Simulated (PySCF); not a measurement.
Cost against size for one kind of job: GIAO PBE0/pcSseg-1 NMR shielding, non-relativistic, gas phase in PySCF 2.14.0, density-fitted response routines; work: shieldings, charges and field gradients. Hardware: one thread, Arm Neoverse N1 (aarch64), on a shared host. The host was shared with other jobs, so the times are rough. Peak memory is the resident size of the whole Python process, interpreter and libraries included.

```
        species (SMILES)  atoms  electrons  basis functions  SCF cycles  wall time  peak memory
            C=C(CF)B(C)P     16         62              171          14       42 s     0.77 GiB
       O[SiH2]O[SiH2]CCF     16         74              178          14          ?            ?
       CO[SiH2]O[SiH2]CF     16         74              178          13       47 s     0.81 GiB
    CC[S][GeH2]/[CH]=C/F     16         90              195          12       62 s     0.82 GiB
  CC(C)[O][GeH2][C](=O)O     18         90              210          13          ?            ?
 CC[O][Ge@H]([CH]=O)[O]C     18         90              210          13       77 s     0.88 GiB
CO[CH2][GeH2][CH2]C(=O)O     18         90              210          13       69 s     0.87 GiB
```

Task: Estimate the withheld figures.

Result: `O[SiH2]O[SiH2]CCF`: 48 s, 0.82 GiB; `CC(C)[O][GeH2][C](=O)O`: 77 s, 1.0 GiB.
